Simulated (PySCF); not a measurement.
B3N3 cluster started as a six-membered ring, neutral singlet in the gas phase. The multiplicity was assumed; other spin states weren't computed. The geometry has D3h symmetry (within 0.05 Å) and had no frequency check at the DFT level, so a distortion to lower symmetry isn't ruled out.

Z-matrix (Å, degrees):
```
B
N 1 1.3555
B 2 1.3555 1 88.41
N 1 1.3555 2 151.59 3 0.00
B 4 1.3555 1 88.41 2 0.00
N 5 1.3555 4 151.59 1 0.00
```
Charge 0, spin multiplicity 1.

All levels are single points at this geometry (PBE0-D3(BJ)/def2-SVP); Pople sets use spherical d functions. Orbital energies aren't observables, and empty levels follow the basis.

HF/3-21G in PySCF gives gap (eV) = 12.68.

Q: Estimate the gap (eV) from each of these levels: ωB97X-D3(BJ)/def2-SVP in PySCF; PBE/6-31G* in PySCF; SVWN5/6-31G* in PySCF; HF/6-31G* in PySCF; HF/STO-3G in PySCF.

A: 
| level | gap (eV) |
|---|---|
| ωB97X-D3(BJ)/def2-SVP in PySCF | 10.60 |
| PBE/6-31G* in PySCF | 3.65 |
| SVWN5/6-31G* in PySCF | 3.70 |
| HF/6-31G* in PySCF | 12.51 |
| HF/STO-3G in PySCF | 12.75 |
